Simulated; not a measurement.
Values are calculated unless marked as measured or tabulated.
All-electron atom: the neptunium ion Np32+ in [Kr] 4d10 4f14 5s1. Code: a radial shooting solver on a logarithmic mesh with Libxc functionals. Model: scalar-relativistic Kohn-Sham, LDA (Slater exchange, VWN5 correlation), spin-polarised, spherical densities, finite nucleus; open shells are filled with parallel spins first (spin-orbit coupling, left out, can overturn this in heavy ions); Fermi nuclear charge, rms radius 5.7436 fm.

Radial electron density D(r) = 4 pi r^2 rho(r):

```
   r/bohr * D(r) (the largest magnitude, 182, reaches the edge; | marks zero)
 0.001179 |        *
  0.00134 |         *
 0.001523 |           *
 0.001745 |             *
 0.001983 |               *
 0.002254 |                 *
 0.002562 |                    *
 0.002935 |                       *
 0.003336 |                          *
 0.003791 |                             *
 0.004343 |                                *
 0.004936 |                                  *
  0.00561 |                                    *
 0.006377 |                                      *
 0.007306 |                                       *
 0.008303 |                                        *
 0.009437 |                                       *
  0.01081 |                                       *
  0.01229 |                                     *
  0.01397 |                                    *
  0.01587 |                                   *
  0.01819 |                                   *
  0.02067 |                                    *
  0.02349 |                                       *
  0.02691 |                                           *
  0.03059 |                                                *
  0.03477 |                                                    *
  0.03951 |                                                      *
  0.04527 |                                                      *
  0.05145 |                                                   *
  0.05848 |                                               *
    0.067 |                                           *
  0.07614 |                                          *
  0.08654 |                                             *
  0.09836 |                                                *
   0.1127 |                                                    *
   0.1281 |                                                   *
   0.1456 |                                              *
   0.1668 |                                      *
   0.1895 |                                 *
   0.2154 |                               *
   0.2448 |                                 *
   0.2805 |                                    *
   0.3188 |                                   *
   0.3624 |                              *
   0.4151 |                     *
   0.4718 |             *
   0.5363 |       *
   0.6095 |   *
   0.6983 | *
   0.7936 |*
    0.902 *
    1.033 *
    1.175 *
    1.335 *
    1.517 *
```

D(r) has 4 maxima, at r = 0.00837, 0.0418, 0.118, 0.292 bohr, and minima at 0.0171, 0.0743, 0.212 bohr, inside which lie 1.84, 10.87, 30.65 electrons.

Timing: the calculation behind this needed 0.24 s of wall time on one thread (processor not recorded).
